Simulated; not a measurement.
Values are calculated unless marked as measured or tabulated.
All-electron atom: P9+ in [He] 2s2 2p2.

Code: a radial shooting solver on a logarithmic mesh with Libxc functionals. Model: Dirac Kohn-Sham, PBE, spin-unpolarised, spherical densities, finite nucleus; open shells fill j = l - 1/2 first; Fermi nuclear charge, rms radius 3.1889 fm.

Energy parts (eV):
part                      energy
total                  -7956.056
kinetic                 7999.423
electron-nucleus      -17123.369
Hartree                 1574.570
exchange-correlation    -406.681

Orbitals (lengths in bohr, moments of r in powers of bohr):
orbital  occ.  eigenvalue (eV)    <r^2>  <1/r>     <r>      <r^4>  small-component weight
1s1/2       2        -2419.995  0.01431  14.69  0.1032  0.0005261                2.85e-03
2s1/2       2        -433.1720   0.2536  3.179  0.4646     0.1095                5.31e-04
2p1/2       2        -394.8866   0.2049  3.110  0.4100    0.08241                5.12e-04
2p3/2       0        -393.6072   0.2063  3.093  0.4116    0.08343                5.10e-04
3s1/2       0        -162.9857    1.518  1.260   1.156      3.365                1.88e-04
3p1/2       0        -151.7072    1.485  1.225   1.136      3.332                1.79e-04
3p3/2       0        -151.4060    1.491  1.221   1.138      3.358                1.79e-04

The highest occupied level is 2p1/2 at -394.89 eV. Summed over all electrons, <r^2> = 0.9454 bohr^2, which gives a Langevin (diamagnetic) susceptibility term of -0.749 x 10^-6 cm^3/mol. The electron density at the nucleus is 2429 e/bohr^3. For comparison, the ionisation energy in NIST's Atomic Spectra Database is 424.4 eV (semi-empirical). In exact Kohn-Sham theory the highest level is minus the ionisation energy, but local and semilocal functionals leave it too shallow, through self-interaction and a potential that decays too fast; potentials with the right tail come closer. The density falls to 0.001 e/bohr^3 at r = 1.33 bohr.

Beside tabulated values, note that spin-unpolarised runs miss the spin-polarisation part of the exchange energy of open shells.

Time and hardware: the run behind this needed 0.06 s (wall time) on one thread (processor not recorded).
